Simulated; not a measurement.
A set of 12 reactions (isomerisation), with CCSD(T)/CBS values in kJ/mol:

```json
{"reaction": "`B[CH2][AlH][CH3]` → `CC[BH][AlH2]`", "ΔE": "123.2"}
{"reaction": "`[CH3][GeH2][C]#CF` → `FC#C[CH2][GeH3]`", "ΔE": "55.4"}
{"reaction": "`CCC(C)(C)C(C)C` → `CC(C)C(C)C(C)C`", "ΔE": "8.7"}
{"reaction": "`CC[N](C)[Ti]([Cl])([Cl])[N](C)CC` → `CC(C)[NH][Ti]([Cl])([Cl])[NH]C(C)C`", "ΔE": "-61.8"}
{"reaction": "`[SiH3][SnH2][SH]` → `S[SiH2][SnH3]`", "ΔE": "9.8"}
{"reaction": "`BOC(C)=O` → `OC1(O)BC1`", "ΔE": "296.9"}
{"reaction": "`C=C(I)NC` → `CC(=N)CI`", "ΔE": "-56.1"}
{"reaction": "`C=NC(=C)F` → `N=C1CC1F`", "ΔE": "95.3"}
{"reaction": "`CCB(O)S` → `COBCS`", "ΔE": "166.3"}
{"reaction": "`CBBOC` → `BBCOC`", "ΔE": "216.0"}
{"reaction": "`BOC(C)=O` → `BC(=O)CO`", "ΔE": "218.8"}
{"reaction": "`[SiH3]O/C=C\\S` → `C[Si]1(S)CO1`", "ΔE": "-96.9"}
```

Gas-phase electronic energies from the program, PBE0-D4/def2-TZVP geometries. CCSD(T)/CBS is the MP2 limit (def2-TZVPP, def2-QZVPP) plus CCSD(T) − MP2 in def2-TZVPP, frozen cores. Functionals use def2-TZVPP. B3LYP here is the variant with VWN-RPA as its local correlation; programs differ in this. Elements past krypton have def2 core potentials. For Ge, I, Sn, Ti outer-core shells are correlated without core-valence functions, which leaves a few kJ/mol of doubt a bond. Scalar relativity is left out up to krypton. One conformer a species, not always the lowest. Close contacts that the SMILES don't draw, and that count in the energies: O···B 1.73 Å in `BC(=O)CO`.

(1) Give the mean, mean absolute and largest difference (level minus CCSD(T)/CBS, kJ/mol) for: PBE-D4, PBE0-D4, ωB97M-V, B2PLYP, PBE0, B3LYP, MP2/def2-TZVPP, SCS-MP2/def2-TZVPP, CCSD/def2-TZVPP, CCSD(T)/def2-TZVPP, HF/def2-QZVPP, MP2/def2-QZVPP, SCS-MP2/def2-QZVPP, CCSD/CBS(def2). (Estimate.)

The largest T1 diagnostic in the set is 0.022, for `CC[N](C)[Ti]([Cl])([Cl])[N](C)CC` (customary mark 0.02).

CCSD(T)/CBS is a level of theory with its own doubt, and the functionals carry their triple-zeta basis error, so these figures describe this set and don't rank the functionals.

Results:

(1) The calculation gave: 
```csv
level,mean,mean absolute,largest
PBE-D4,-5.7,8.3,-16.1
PBE0-D4,-5.6,7.1,-15.6
ωB97M-V,-2.8,4.0,-9.6
B2PLYP,2.2,4.5,14.3
PBE0,-6.2,7.5,-15.9
B3LYP,0.5,7.3,16.0
MP2/def2-TZVPP,2.7,5.6,9.9
SCS-MP2/def2-TZVPP,2.4,3.7,16.0
CCSD/def2-TZVPP,-0.6,3.9,7.4
CCSD(T)/def2-TZVPP,0.5,2.2,7.8
HF/def2-QZVPP,4.3,18.3,43.1
MP2/def2-QZVPP,2.5,5.4,11.3
SCS-MP2/def2-QZVPP,2.1,3.1,11.9
CCSD/CBS(def2),-1.1,2.1,-7.5
```

Wall times of runs on species here (9 to 27 atoms): PBE-D4/def2-TZVPP single point (23 runs), 1.2 to 5.5 s each on 2 to 11 threads, plus one NVIDIA H100 GPU for 4 of the runs; B97M-V/def2-TZVPP single point (17 runs), 3.4 to 16 s each on 2 to 11 threads, plus one NVIDIA H100 GPU for 4 of the runs; PBE0-D4/def2-TZVP relaxation (23 runs), 7.5 s to 2.3 min each on 2 to 11 threads, plus one NVIDIA H100 GPU for 4 of the runs; PBE0-D4/def2-TZVP vibrational analysis (13 runs), 74 s to 5.4 min each on 2 to 4 threads. They ran on various AMD EPYC, Arm Neoverse and Intel Xeon processors (where recorded). Some hosts and some GPUs were shared with other jobs. The program was a development build.
